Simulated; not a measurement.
Reactions of AlBr₂Cl (`[Cl][Al]([Br])[Br]`).

Calculated with an electronic-structure code (gas phase, PBE0-D4/def2-TZVP geometries, no zero-point term in ΔE). CCSD(T)/CBS adds triple-zeta CCSD(T) − MP2 to the extrapolated MP2 energy (def2 sets, frozen cores). This one scheme is used for every species. For Br outer-core shells are correlated without core-valence functions, which leaves a few kJ/mol of doubt a bond. Scalar relativity is left out up to krypton. One conformer a species, not always the lowest.

Task: Order these by ΔE at CCSD(T)/CBS, lowest first. (Estimate.)
A. `[Cl][Al]([Br])[Br]` + `C[CH2][ZnH]` → `C[CH2][Al]([Cl])[Br]` + `[ZnH][Br]`
B. `[Cl][Al]([Br])[Br]` + `CCC(C)Br` → `[Br][Al]([Br])[Br]` + `CCC(C)Cl`
C. `[Cl][Al]([Br])[Br]` + `FC[SiH3]` → `[Br][AlH][Br]` + `FC([SiH3])Cl`
D. `[Cl][Al]([Br])[Br]` + `O[SiH3]` → `[SiH3][O][Al]([Cl])[Br]` + HBr
E. `[Cl][Al]([Br])[Br]` + H₂S → `[SH][Al]([Br])[Br]` + HCl

Result: A (-8.6 kcal/mol), D (-0.3 kcal/mol), B (+1.9 kcal/mol), E (+9.9 kcal/mol), C (+50.2 kcal/mol).

Largest T1 diagnostic: 0.013, for `C[CH2][ZnH]`.

Wall times of runs on species here: PBE0-D4/def2-TZVP vibrational analysis (15 runs), 1.5 s to 5.9 min each. They ran on 2 to 4 threads of various AMD EPYC and Arm Neoverse processors (where recorded), plus one NVIDIA H100 GPU for one of the runs. Some shared hosts and GPUs; development build.
